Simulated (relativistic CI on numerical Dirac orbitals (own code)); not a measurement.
**One change at a time: Pa IV**

Base calculation: Dirac-Coulomb-Breit CI, separate exchange-only KLI orbitals for each configuration, a model potential for QED, valence Slater integrals scaled by 0.85, P86 correlation energy added to each configuration.

CI space (outside the closed core [Xe] 4f14 5d10 6s2): 5f2.6p6, 5f.6p6.6d, 5f.6p6.7s, 5f.6p6.7p, 5f.6p6.5g, 6p6.6d.7p, 5f2.6p5.6d, 5f.6p6.8s, 5f.6p6.7d, 6p6.6d.6f, 6p6.7s.7p, 5f.6p6.6f, 5f.6p6.8p, 5f.6p6.9s, 5f.6p6.8d, 5f.6p6.7f, 5f.6p6.9p, 5f3.6p5, 5f2.6p5.6f, 5f2.6p5.7s, 6p6.6f.7s, 6p6.5g.6f, 6p6.6d2, 6p5.6d3, 6p6.6d.7s, 6p5.6d2.7s, 6p6.7s2, 6p5.6d.7s2, 6p6.6f2, 6p5.6d.6f2, 6p6.5g.6d, 6p5.5g.6d2, 6p6.5g2, 6p5.5g2.6d, 6p6.7p2, 6p5.6d.7p2. Double excitations out of closed p, d and f shells are left out; levels of such configurations are missing from the list, as are those of other unlisted configurations, and high levels can miss mixing partners. These lack a partner that the ground configuration has and come out too high: 5f2.6p5.6f, 5f2.6p5.7s.

Variants: (1) no correlation estimate; (2) self-excluded LDA correlation estimate; (3) non-relativistic limit; (4) only the first 3 configurations. Shifts of the energy above 5f2.6p6 3H_4, in cm⁻¹, for the lowest level and the first level of each name with at least 55 % of one term (blank where a level changes its place among those of its configuration and J or its character, or is not in the variant):

```
          Level     Base     Δ(1)   Δ(2)      Δ(3)     Δ(4)
   5f2.6p6 3H_4      0.0      0.0    0.0       0.0      0.0
   5f2.6p6 3F_2   3188.4    -84.4   +3.4    -115.0  +1371.6
   5f2.6p6 3H_5   4164.1     +2.9   +0.4   -4164.1    +34.4
   5f2.6p6 3F_3   6371.8    -63.6   +2.6   -3298.3  +1160.9
   5f2.6p6 3H_6   7993.5     +0.8   +0.9   -7993.5   +107.7
   5f2.6p6 1D_2  12756.6   -188.4   +7.2   -1400.4  +3375.1
5f.6p6.6d 3H°_4  13154.0  -3212.8  +93.1            +1983.9
5f.6p6.6d 3F°_2  13559.1  -3234.4  +95.1  +42483.7  +3023.6
   5f2.6p6 3P_0  13845.3   -277.7  +11.1    +970.9  +4328.9
   5f2.6p6 3P_1  15635.9   -225.9   +7.2    -819.7  +4083.3
5f.6p6.6d 3G°_3  16896.8  -3247.5  +96.6                   
5f.6p6.6d 3F°_3  18243.6  -3244.5  +96.4                   
   5f2.6p6 1I_6  18458.8    +19.2   -6.1   -3125.1   +971.5
   5f2.6p6 3P_2  18777.6   -197.4   +6.5   -3961.4  +3814.5
5f.6p6.6d 3H°_5  19099.8  -3207.8  +92.2  +38471.5  +1755.0
5f.6p6.6d 3G°_4  21269.1  -3241.3  +96.1                   
5f.6p6.6d 3D°_1  21577.5  -3244.1  +96.8  +39326.7  +4488.9
5f.6p6.6d 3F°_4  22759.8  -3243.2  +96.5                   
5f.6p6.6d 3H°_6  24234.0  -3208.6  +92.6  +33337.4  +1730.7
5f.6p6.6d 3D°_3  24536.6  -3278.6  +98.3  +36367.5  +3914.4
5f.6p6.6d 3D°_2  24582.4  -3238.5  +95.2  +36321.8  +4452.1
5f.6p6.6d 3G°_5  25301.4  -3242.3  +96.7  +32692.1  +4301.9
```

Correlation outside the listed configurations is missing or only estimated: errors of thousands of cm⁻¹ between configurations and terms are usual at this charge. Rates and lifetimes follow the computed energies and can be off by large factors. The fine structure of a lone outer electron comes out too small, for d and f at times inverted, and misplaced configurations move strength between like terms.

Ionisation energy from the two ground configurations alone: base 30.5 eV; no correlation estimate 29.08 eV; self-excluded LDA correlation estimate 30.73 eV. The NIST ASD value (semi-empirical) is 30.9 eV.

LS names give the leading component of a level, which can be under half, so a name can repeat, a term be missing and a line seem to break the LS rules.

Timing: 5 timed runs behind this took 0.41 to 8.9 s of wall time each (median 8.9 s), on one thread of Arm Neoverse V2. The hosts were shared with other jobs.
